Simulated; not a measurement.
`B[CH](F)[GeH3]` + NH₃ → `BN` + `F[CH2][GeH3]`  (ligand exchange at a B–C bond)

Gas-phase electronic energies from the program, PBE0-D4/def2-TZVP geometries. CCSD(T)/CBS adds triple-zeta CCSD(T) − MP2 to the extrapolated MP2 energy (def2 sets, frozen cores). This one scheme is used for every species. DFT in def2-TZVPP. B3LYP here is the variant with VWN-RPA as its local correlation; programs differ in this. For Ge outer-core shells are correlated without core-valence functions, which leaves a few kJ/mol of doubt a bond. Scalar relativity is left out up to krypton.

`B[CH](F)[GeH3]`:

Cartesian coordinates in Å:
```
B 1.401 -0.263 -0.070
C 0.394 0.433 0.807
F 0.101 -0.086 2.050
Ge -1.145 -0.050 -0.475
H 1.784 -1.366 0.177
H 1.701 0.285 -1.092
H 0.338 1.523 0.846
H -2.333 -0.276 0.465
H -1.378 1.128 -1.427
H -0.864 -1.327 -1.282
```

NH₃:

```xyz
4

N    -0.076    0.263   -0.067
H     0.428    0.230    0.811
H    -0.878   -0.348    0.027
H     0.527   -0.146   -0.771
```

`BN`:

Cartesian coordinates in Å:
```
B 0.198 0.455 -0.469
N -0.203 -0.468 0.483
H -0.012 1.617 -0.275
H 0.743 0.065 -1.461
H -0.059 -1.458 0.385
H -0.666 -0.211 1.338
```

`F[CH2][GeH3]`:

Cartesian coordinates in Å:
```
F 0.757 -0.086 -1.812
C 0.907 0.129 -0.451
Ge -0.822 -0.108 0.475
H 1.288 1.143 -0.303
H 1.648 -0.579 -0.070
H -1.333 -1.539 0.254
H -0.603 0.138 1.977
H -1.842 0.901 -0.071
```

| level | ΔE (kJ/mol) | difference from CCSD(T)/CBS |
| --- | --- | --- |
| PBE-D4 | -114.1 | 6.7 |
| PBE | -117.5 | 3.3 |
| PBE0 | -121.1 | -0.3 |
| B3LYP | -130.6 | -9.8 |
| MP2/def2-TZVPP | -122.5 | -1.7 |
| SCS-MP2/def2-TZVPP | -127.6 | -6.8 |
| CCSD/def2-TZVPP | -126.2 | -5.4 |
| CCSD(T)/def2-TZVPP | -123.0 | -2.2 |
| HF/def2-QZVPP | -143.8 | -23.0 |
| MP2/CBS(def2) | -120.3 | 0.5 |
| CCSD(T)/CBS | -120.8 | 0 |

Largest T1 diagnostic among the species: 0.012.

The D4 term adds +5.5 kJ/mol with B3LYP and +2.9 kJ/mol with PBE0; it sums over pairs of atoms, weighted by their polarisabilities, and B3LYP, whose exchange is more repulsive, gets the larger term. In def2-TZVPP, CCSD(T) changes the Hartree–Fock value by +20.5 kJ/mol (the triples alone add +3.2 kJ/mol) and MP2 changes it by +21.0 kJ/mol.

CCSD(T)/CBS has its own doubt, a few kJ/mol and more with outer-core shells, so smaller differences from it don't rank the levels.

Wall times of runs on species here (4 to 10 atoms): PBE0-D4/def2-TZVPP single point (4 runs), 0.46 to 2.6 s each on 2 to 4 threads; PBE-D4/def2-TZVPP single point (4 runs), 0.7 to 2.3 s each on 2 to 4 threads; PBE0-D4/def2-TZVP vibrational analysis (3 runs), 7.5 to 85 s each on 2 threads; CCSD(T)/def2-QZVPP single point (2 runs), 10 to 18 s each on 2 threads; MP2/def2-QZVPP single point (2 runs), 17 to 18 s each on 2 to 4 threads; CCSD(T)/def2-TZVPP single point (4 runs), 1.6 s to 1.9 min each on 2 to 4 threads. They ran on AMD EPYC 7R13 or Arm Neoverse V1 (where recorded). Some hosts were shared, and the program was a development build.
